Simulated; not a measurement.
All-electron atom: Th63+ in [Ar] 3d9. All-electron calculation, non-relativistic Kohn-Sham, LDA (Slater exchange, Perdew-Wang correlation), spin-unpolarised, spherical densities, point nucleus; relativity is left out, which matters for an element this heavy. Program: a radial shooting solver on a logarithmic mesh with Libxc functionals.

Unscreened Slater integrals over Kohn-Sham orbitals (eV).

| integral | value |
|---|---|
| F0(3d,3d) | 176.92 |
| F2(3d,3d) | 91.666 |
| F4(3d,3d) | 59.343 |
| F0(3d,3p) | 161.05 |
| F2(3d,3p) | 76.840 |
| G1(3d,3p) | 79.150 |
| G3(3d,3p) | 53.679 |
| F0(3d,3s) | 155.33 |
| G2(3d,3s) | 55.680 |
| F0(3d,2p) | 223.06 |
| F2(3d,2p) | 70.458 |
| G1(3d,2p) | 67.158 |
| G3(3d,2p) | 38.885 |
| F0(3p,3p) | 151.79 |
| F2(3p,3p) | 76.563 |
| F0(3p,3s) | 147.08 |
| G1(3p,3s) | 93.685 |
| F0(3p,2p) | 200.39 |
| F2(3p,2p) | 51.180 |
| G0(3p,2p) | 19.825 |
| G2(3p,2p) | 22.088 |
| F0(3s,3s) | 143.28 |
| F0(3s,2p) | 188.05 |
| G1(3s,2p) | 19.105 |
| F0(2p,2p) | 418.37 |
| F2(2p,2p) | 200.81 |

Derived for the open shells (J is the average intra-shell exchange parameter used in DFT+U). 3d: Racah B = F2/49 - 5 F4/441 = 1.198 eV, C = 35 F4/441 = 4.710 eV, C/B = 3.93, F4/F2 = 0.647, J = (F2 + F4)/14 = 10.79 eV.

Timing: the run behind this took 0.05 s of wall time on one thread (processor not recorded).
